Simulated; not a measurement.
A series at B: from `CB(C)C`, ligands are replaced one by one, each step taking up HCl and setting free CH₄; n counts the steps. PBE0-D4/def2-TZVP geometries.

CBS adds triple-zeta CCSD(T) − MP2 to the MP2 limit, frozen cores; atoms without spin–orbit coupling. 

| n | molecule | atomization energy, CCSD(T)/CBS (kJ/mol) |
| --- | --- | --- |
| 0 | `CB(C)C` | 5021.3 |
| 1 | `CB(C)Cl` | ? |
| 2 | `CB(Cl)Cl` | 2592.7 |
| 3 | `ClB(Cl)Cl` | 1349.6 |

Task: By hand: fit a straight line y = ȳ + b (n − n̄) to the 3 given rows and predict n = 1.

Result: n̄ = 1.667, ȳ = 2987.87; Σ(n − n̄)(y − ȳ) = -5705.13, Σ(n − n̄)² = 4.667, so b = -1222.44 kJ/mol a step. Prediction: 2987.87 + (-1222.44) × (-0.667) = 3803.2 kJ/mol.

Task: By hand: compare with the computed value, 3817.6 kJ/mol, and give the steps along the whole series.

Result: The line misses by 14.4 kJ/mol (computed minus predicted). Steps: -1203.7, -1224.9, -1243.1 kJ/mol.

The steps differ by up to 39.4 kJ/mol, small against a whole step but well beyond the method's doubt, so the ligands' effects don't simply add. The miss is 0.4 % of the series' range. The energies themselves are unsure by some kJ/mol a bond, though much of that is common to the series.

Wall-clock times of runs on species here (4 to 13 atoms): PBE0-D4/def2-TZVP relaxation (4 runs), 6.5 to 58 s each; PBE0-D4/def2-TZVP vibrational analysis (4 runs), 16 to 86 s each. They ran on 4 threads of Arm Neoverse V1 or Intel Xeon 6975P-C. The hosts were shared, and the program was a development build.
